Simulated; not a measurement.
Computed with an electronic-structure code on PBE0-D4/def2-TZVP structures; ΔE is electronic, products minus reactants. CCSD(T)/CBS is the MP2 limit (def2-TZVPP, def2-QZVPP) plus CCSD(T) − MP2 in def2-TZVPP, frozen cores. This one scheme is used for every species. Functionals use def2-TZVPP. B3LYP here is the variant with VWN-RPA as its local correlation; programs differ in this. HSE06 is defined as in plane-wave codes. Elements past krypton have def2 core potentials. For In outer-core shells are correlated without core-valence functions, which leaves a few kJ/mol of doubt a bond. One conformer a species, not always the lowest.

Consider the formal exchange of groups at a C–In bond: `CC[O][InH][CH3]` + `BN[SiH2]C` → `BN[SiH](C)C` + `CC[O][InH2]`.

```tsv
level	ΔE (kJ/mol)	difference from CCSD(T)/CBS
BLYP-D4	-15.5	-3.0
B97M-V	-30.4	-17.9
PBE0-D4	-19.6	-7.1
r2SCAN0-D4	-21.2	-8.7
BHLYP-D4	-18.6	-6.1
ωB97X-V	-18.2	-5.7
ωB97M-V	-19.8	-7.3
BLYP	-9.3	3.2
r2SCAN	-19.8	-7.3
B3LYP	-12.7	-0.2
HSE06	-17.3	-4.8
HF/def2-SVP	-17.0	-4.5
MP2/def2-SVP	-12.7	-0.2
CCSD(T)/def2-SVP	-13.7	-1.2
HF/def2-QZVPP	-16.3	-3.8
MP2/CBS(def2)	-8.8	3.7
CCSD(T)/CBS	-12.5	0
```

Largest T1 diagnostic among the species: 0.016.

In def2-TZVPP, CCSD(T) changes the Hartree–Fock value by +4.5 kJ/mol (the triples alone add +0.7 kJ/mol) and MP2 changes it by +8.2 kJ/mol. Leaving LDA and LC-ωPBE aside and taking each functional with its dispersion term where it has one, the values, not all of them listed here, spread over 18.8 kJ/mol, from B97M-V to B2PLYP. LDA lies −10.6 kJ/mol from PBE without D4.

CCSD(T)/CBS has its own doubt, a few kJ/mol and more with outer-core shells, so smaller differences from it don't rank the levels.

Wall times of runs on species here (11 to 15 atoms): BLYP-D4/def2-TZVPP single point (4 runs), 2.3 to 3.6 s each on 2 to 4 threads, plus one NVIDIA H100 GPU for one of the runs; PBE0-D4/def2-TZVP vibrational analysis (4 runs), 98 s to 5.3 min each on 2 to 4 threads, plus one NVIDIA H100 GPU for one of the runs. They ran on AMD EPYC 7R13 or Arm Neoverse V2 (where recorded). Some hosts and some GPUs were shared, and the program was a development build.
